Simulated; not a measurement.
Values are calculated unless marked as measured or tabulated.
Am51+, 44 electrons, occupied as [Kr] 4d8. Code: a radial shooting solver on a logarithmic mesh with Libxc functionals. Model: Dirac Kohn-Sham, exchange-only PBE, spin-unpolarised, spherical densities, finite nucleus; open shells fill j = l - 1/2 first; Fermi nuclear charge, rms radius 5.9048 fm.

Normalised radial functions P(r) = r R(r) (large component), r in bohr:

r,3d5/2,4p3/2,4d5/2
0.001373,0.0002,0.0139,0.0001
0.001967,0.0005,0.0265,0.0003
0.00282,0.0013,0.0500,0.0009
0.004042,0.0036,0.0925,0.0024
0.005747,0.0096,0.1645,0.0063
0.008237,0.0253,0.2852,0.0166
0.01181,0.0650,0.4668,0.0425
0.01692,0.1595,0.6999,0.1038
0.02406,0.3607,0.9081,0.2331
0.03449,0.7616,0.9239,0.4842
0.04943,1.4222,0.4886,0.8721
0.07085,2.2416,-0.4534,1.2601
0.1016,2.8010,-1.2879,1.2270
0.1444,2.5605,-0.8708,0.3088
0.207,1.5171,0.9477,-1.2730
0.2967,0.4930,2.1409,-2.0805
0.4252,0.0690,1.3733,-1.3319
0.6046,0.0032,0.3231,-0.3493
0.8667,0.0000,0.0199,-0.0265

3d5/2: eigenvalue -6333.2 eV, 0 radial nodes, <r> = 0.133 bohr, 90 % of the charge inside 0.205 bohr. 4p3/2: eigenvalue -3305.0 eV, 2 radial nodes at r = 0.0606, 0.175 bohr, <r> = 0.308 bohr, 90 % of the charge inside 0.441 bohr. 4d5/2: eigenvalue -2986.7 eV, 1 radial node at r = 0.156 bohr, <r> = 0.303 bohr, 90 % of the charge inside 0.442 bohr.

The calculation behind this took 0.1 s of wall time on one thread (processor not recorded).
